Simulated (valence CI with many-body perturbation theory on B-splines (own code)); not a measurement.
## Questions on Fm19+

Calculated by configuration interaction combined with many-body perturbation theory (CI+MBPT): three valence electrons over a frozen Dirac-Fock core [Xe] 4f14 5d10, radial functions for each j: 8 s, 8 p, 9 d, 9 f, 6 g, 3 h, 2 i, with the one-electron correlation potential Σ1 (screened to all orders), the two-electron term Σ2, the three-electron term Σ3, Breit, model QED; selected single and double excitations, second order for the rest, scaled by the run's own slope (own B-spline code, finite nucleus).

No measured levels were compared; by estimate terms of the open shell hold to a few per cent of their energy, and close levels can change places; configurations with another count of f electrons can be misplaced by thousands of cm⁻¹. Core correlation moves these levels by up to 16000 cm⁻¹, and in measured spectra 5 to 20 % of such shifts remained as error; rates that hang on mixing are uncertain with them.

Levels are named by their leading jj configuration (3d3/2^4 stands for four electrons in 3d with j = 3/2), which in mixed levels can hold well under half, so a name can repeat and another be missing.

Rates and lifetimes use the calculated energies. Strong lines usually hold to 10 to 20 %, long lifetimes can be off by a factor of two.

Q: What is the ground level?

A: (5f5/2 6s^2) J=5/2, composition 99 % 5f 6s2 2F°, g = 0.855.

Q: What is the ionisation energy?

A: 391.2 eV; NIST lists 402 ± 20 eV (theoretical).

Q: Among levels below 52.628 eV, which E1 lines absorb most strongly from the ground level?

A: to (5f5/2 6s 6p1/2) J=7/2 at 39.59 nm, f = 0.0964; to (5f5/2 6s 6p1/2) J=5/2 at 38.37 nm, f = 0.0775; to (5f5/2 6s 6p1/2) J=3/2 at 38.59 nm, f = 0.0443.

Q: Where does the other parity begin?

A: At (5f5/2^2 6s) J=7/2, 19.322 eV.

Q: Name the longest-lived excited levels whose lifetime is computed, and their main decay.

A: (5f5/2 5f7/2 6s) J=11/2 at 25.985 eV lives 16.5 ms, mostly by M1 to (5f5/2 5f7/2 6s) J=9/2; (5f5/2 5f7/2 6s) J=13/2 at 24.436 eV lives 11.2 ms, mostly by M1 to (5f5/2 5f7/2 6s) J=11/2; (5f5/2 5f7/2^2) J=17/2 at 51.599 eV lives 6.06 ms, mostly by M1 to (5f5/2^2 5f7/2) J=15/2.

Q: How well does LS coupling describe the low levels?

A: Among the lowest 20 levels the leading LS term, summed over configurations, holds 69 % on average. For single configurations the figures are 69 % in LS and 89 % in jj coupling. Terms mix most in the J = 9/2 level at 23.009 eV, where the leading one holds 30 %.

Timing: the run behind this took 2.7 min (wall time) on one thread of Intel Xeon at 2.3 GHz. The host was shared with other jobs, which can slow a run.
